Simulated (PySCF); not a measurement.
CH₄, charge +1, doublet, optimised from a GFN2-xTB geometry (a state made from the parent by changing its charge; the spin is typed, not shown lowest).

The PySCF input:
```python
from pyscf import gto, scf
from pyscf.geomopt import geometric_solver
from pyscf.hessian import thermo

mol = gto.Mole()
mol.atom = '''
    C    -0.000000    0.000000   -0.000000
    H    -0.873653   -0.167095   -0.666174
    H     0.176765    1.081843   -0.182614
    H    -0.346356   -0.536664    0.909400
    H     1.043244   -0.378084   -0.060612
'''
mol.basis = '6-31g*'
mol.charge = 1
mol.spin = 1
mol.verbose = 3
mol.build()

def method(m):
    mf = scf.UHF(m)
    return mf

conv, mol_eq = geometric_solver.kernel(method(mol), maxsteps=100, convergence_set='GAU_TIGHT')
print('optimisation converged:', conv)
print(mol_eq.tostring(format='xyz'))
mf = method(mol_eq)
mf.kernel()
hess = mf.Hessian().kernel()
freq = thermo.harmonic_analysis(mf.mol, hess)
thermo.dump_normal_mode(mf.mol, freq)
th = thermo.thermo(mf, freq['freq_au'], 298.15, 101325)
thermo.dump_thermo(mf.mol, th)
```

**Question.** What is the computed <S^2> (HF/6-31G*, optimisation and frequencies (PySCF))?

**Answer.** 0.754

**Question.** What is the computed HOMO energy (HF/6-31G*, optimisation and frequencies)?

**Answer.** -22.72 eV

These values belong to the state on which the SCF converged, which isn't shown to be the lowest. The optimisation ended on a saddle point with two imaginary frequencies (333i cm⁻¹ each), not on a minimum, and both values are for that structure.
